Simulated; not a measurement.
Values are calculated unless marked as measured or tabulated.
Lu4+, configuration [Kr] 4d10 4f14 5s2 5p(1/2: 2, 3/2: 3) (not the ground configuration).

Code: a radial shooting solver on a logarithmic mesh with Libxc functionals. Model: Dirac Kohn-Sham, PBE, spin-unpolarised, spherical densities, finite nucleus; Fermi nuclear charge, rms radius 5.37 fm.

Energy parts (eV):
total: -396616.27
kinetic: 441970.61
electron-nucleus: -983333.28
Hartree: 152933.87
exchange-correlation: -8187.47

Orbitals (lengths in bohr, moments of r in powers of bohr; r(max) is where P^2 peaks; r(90%) holds 90 % of the orbital's charge):
orbital  occ.  eigenvalue (eV)  r(90%)   r(max)  small-component weight
1s1/2       2        -63187.41  0.0351  0.01213                7.11e-02
2s1/2       2        -10785.68   0.127  0.06950                1.60e-02
2p1/2       2        -10298.17   0.112  0.05193                1.61e-02
2p3/2       4        -9180.640   0.122  0.05845                1.46e-02
3s1/2       2        -2477.110   0.312   0.1960                5.22e-03
3p1/2       2        -2261.078   0.304   0.1838                5.16e-03
3p3/2       4        -2022.695   0.324   0.1973                4.75e-03
3d3/2       4        -1655.466   0.296   0.1552                4.63e-03
3d5/2       6        -1603.412   0.301   0.1589                4.52e-03
4s1/2       2        -527.4562   0.687   0.4466                1.69e-03
4p1/2       2        -439.4329   0.707   0.4475                1.60e-03
4p3/2       4        -385.2672   0.754   0.4763                1.45e-03
4d3/2       4        -240.4414   0.814   0.4760                1.26e-03
4d5/2       6        -230.5585   0.831   0.4852                1.21e-03
5s1/2       2        -103.3417    1.66    1.040                3.57e-04
5p1/2       2         -78.3591    1.85    1.124                2.91e-04
5p3/2       3         -70.9075    1.99    1.206                2.55e-04
4f5/2       6         -53.2753    1.19   0.4663                7.85e-04
4f7/2       8         -51.7319    1.22   0.4717                7.66e-04

The highest occupied level is 4f7/2 at -51.732 eV. The density falls to 0.001 e/bohr^3 at r = 2.92 bohr. The electron density at the nucleus is 1.111e+06 e/bohr^3.

The run behind this took 0.34 s of wall time on one thread (processor not recorded).
